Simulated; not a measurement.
Hs8+, 100 electrons, occupied as [Rn] 5f14 (the NIST ground configuration). Method: Dirac Kohn-Sham, PBE, spin-unpolarised, spherical densities, point nucleus; computed with a radial shooting solver on a logarithmic mesh with Libxc functionals.

Radial electron density D(r) = 4 pi r^2 rho(r):

| r (bohr) | D(r) (e/bohr) |
|---|---|
| 0.000973 | 59.59 |
| 0.001308 | 79.63 |
| 0.001759 | 103.7 |
| 0.002365 | 130.7 |
| 0.003154 | 156.8 |
| 0.00424 | 178.5 |
| 0.005701 | 189.2 |
| 0.007665 | 185.1 |
| 0.01031 | 170.2 |
| 0.01374 | 159.5 |
| 0.01848 | 170.1 |
| 0.02484 | 200.7 |
| 0.0334 | 217.1 |
| 0.04491 | 195.2 |
| 0.06038 | 179.5 |
| 0.08053 | 209.0 |
| 0.1083 | 209.0 |
| 0.1456 | 155.7 |
| 0.1957 | 161.3 |
| 0.2631 | 153.4 |
| 0.3538 | 83.78 |
| 0.4718 | 66.14 |
| 0.6344 | 59.94 |
| 0.8529 | 36.54 |
| 1.147 | 18.10 |
| 1.542 | 5.790 |
| 2.073 | 0.8235 |
| 2.765 | 0.04115 |
| 3.717 | 0.0003960 |

D(r) has 5 maxima, at r = 0.00608, 0.0326, 0.0938, 0.224, 0.515 bohr, and minima at 0.0142, 0.0575, 0.163, 0.450 bohr, inside which lie 2.20, 10.63, 30.34, 63.84 electrons.

Time and hardware: the calculation behind this needed 0.34 s on one thread (processor not recorded).
